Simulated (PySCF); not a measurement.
# Dipole moment and polarisability of `C[S@](=O)C(=C=S)C(F)F`

Species: C₄H₄F₂OS₂.
Cartesian coordinates in Å at the GFN2-xTB level; atoms count from 1:
```
atom  x, y, z in Å
C1     1.8932   -0.3491   -0.1205
S2     0.8026    0.4840    1.1098
O3     0.4079   -0.5559    2.0487
C4    -0.6543    0.6132   -0.0585
C5    -0.7514    1.6418   -0.8371
S6    -0.7472    2.9189   -1.7187
C7    -1.5808   -0.5499    0.0408
F8    -2.8795   -0.1782    0.0100
F9    -1.4146   -1.4010   -1.0114
H10    2.8102   -0.6280    0.3891
H11    2.1027    0.3543   -0.9179
H12    1.4006   -1.2357   -0.5055
H13   -1.3938   -1.1140    0.9698
```

Level: CAM-B3LYP/def2-SVPD (PySCF), static field, nuclei fixed, core orbitals frozen in the response. The polarisability tensor in these axes (au):

```
x    88.71 -10.67   8.44
y   -10.67 115.52 -32.72
z     8.44 -32.72 100.74
```

Give the principal values, the mean and the anisotropy Δα = √{½[(α1 − α2)² + (α2 − α3)² + (α1 − α3)²]}.

Principal values 74.59, 85.42 and 144.97 au; mean 101.66 au = 15.06 Å³ = 16.76 × 10⁻⁴⁰ C²·m²/J; Δα = 65.63 au (65 % of the mean).

What is the dipole moment, and where does it point?

(2.91, 1.61, -1.57) D, 3.68 D in size, pointing from the negative to the positive side. Measured along this direction, the outermost atoms are F8 at the negative end and H11 at the positive end.

Rayleigh depolarisation ratio (linearly polarised light, static tensor)?

ρ = 3Δα²/(45ᾱ² + 4Δα²) = 12923.5/(465044 + 17231.4) = 0.0268.

Refractivity n − 1 of an ideal gas of it at 298.15 K and 1 atm, from the electronic α?

N = p/kT = 2.4615 × 10¹⁹ cm⁻³, so n − 1 = 2π × N × 15.06 × 10⁻²⁴ cm³ = 2330 × 10⁻⁶ at long wavelengths.

Orientational against electronic polarisability at 298 K (dilute gas, rigid molecules)?

In Gaussian units μ²/3kT = 109.71 Å³ against 15.06 Å³, a ratio of 7.28; the Debye molar polarisation (4π/3)N_A(α + μ²/3kT) is 314.7 cm³/mol, leaving out the vibrational part.

What molar refraction does this α imply?

Lorentz–Lorenz: R = (4π/3)N_A α = 2.5225 cm³/(mol·Å³) × 15.06 Å³ = 38.0 cm³/mol, in the limit of long wavelengths.

One conformer (not necessarily the lowest) at the GFN2-xTB geometry, without solvent, vibrations or thermal averaging.

Run time: the TDDFT CAM-B3LYP/def2-SVPD run behind this (13 atoms in its input) took 90 s of wall time on one thread of Intel Xeon Platinum 8259CL, with a peak memory of 1.1 GiB. The host was shared with other jobs, which can slow a run.
